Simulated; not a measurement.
Cost and result for the atomization energy of CH5FOSSi (`OC(F)([SiH3])S`) (10 atoms, 9 bonds).

```xyz
10

O     0.298    1.419   -0.960
C     0.403    0.180   -0.393
F     0.746   -0.757   -1.358
Si   -1.269   -0.314    0.403
S     1.750    0.215    0.853
H     1.171    1.700   -1.269
H    -2.318   -0.373   -0.645
H    -1.074   -1.649    1.017
H    -1.606    0.695    1.433
H     1.898   -1.117    0.920
```

Total charge 0; spin multiplicity 1. The structure was optimised at the PBE0-D4/def2-TZVP level. It is one conformer, not always the lowest. Program: an electronic-structure code. All runs use 4 threads of an Arm Neoverse V2 on a shared host. Times are those of one run each, without the atoms' runs, and a repeat can differ threefold. Electronic energies, without spin–orbit coupling; frozen cores. CCSD(T)/CBS adds CCSD(T) − MP2 in def2-TZVPP to the MP2 limit, and its time is that of the two runs behind it. T1 = 0.013. B3LYP takes the VWN-RPA correlation (the form of Gaussian; ORCA's B3LYP/G).

CCSD(T)/CBS is a level of theory with its own doubt, some kJ/mol a heavy atom from the limit and from the frozen cores, so smaller differences don't rank the functionals.

| level | functions | wall time |
| --- | --- | --- |
| PBE-D4/def2-TZVPP (with forces) | 247 | 2 s |
| PBE0-D4/def2-TZVPP | 247 | 2.5 s |
| r2SCAN-D4/def2-TZVPP (with forces) | 247 | 3.8 s |
| B3LYP-D4/def2-TZVPP (with forces) | 247 | 3.8 s |
| B2PLYP/def2-TZVPP | 247 | 4.5 s |
| ωB97X-V/def2-TZVPP | 247 | 6.5 s |
| ωB97M-V/def2-TZVPP (with forces) | 247 | 9.5 s |
| MP2/def2-QZVPP | 461 | 16 s |
| CCSD(T)/def2-TZVPP | 247 | 2 min |
| CCSD(T)/CBS(def2) | – | 2.3 min |

Question: What atomization energy does each give, and how far from CCSD(T)/CBS? (Estimate.)

Answer: The calculation gave: 
```csv
level,atomization (kcal/mol),difference from CCSD(T)/CBS,per bond
PBE-D4/def2-TZVPP (with forces),811.0,16.2,1.8
PBE0-D4/def2-TZVPP,790.3,-4.5,-0.5
r2SCAN-D4/def2-TZVPP (with forces),796.5,1.7,0.2
B3LYP-D4/def2-TZVPP (with forces),790.1,-4.7,-0.5
B2PLYP/def2-TZVPP,780.4,-14.4,-1.6
ωB97X-V/def2-TZVPP,799.1,4.3,0.5
ωB97M-V/def2-TZVPP (with forces),798.0,3.2,0.4
MP2/def2-QZVPP,799.4,4.6,0.5
CCSD(T)/def2-TZVPP,769.6,-25.2,-2.8
CCSD(T)/CBS(def2),794.8,0.0,0.0
```

From PBE to PBE0 (25 % exact exchange), in def2-TZVPP and without D4, the atomization energy moves by −19.8 kcal/mol: exact exchange takes away binding that semilocal exchange gives to molecules. In def2-TZVPP, CCSD(T) changes the Hartree–Fock value by +224.5 kcal/mol (the triples alone add +14.6 kcal/mol) and MP2 changes it by +239.4 kcal/mol; breaking electron pairs costs correlation energy, which Hartree–Fock lacks. The D4 term adds +8.9 kcal/mol with B3LYP and +4.6 kcal/mol with PBE0; it sums over pairs of atoms, weighted by their polarisabilities, and B3LYP, whose exchange is more repulsive, gets the larger term.
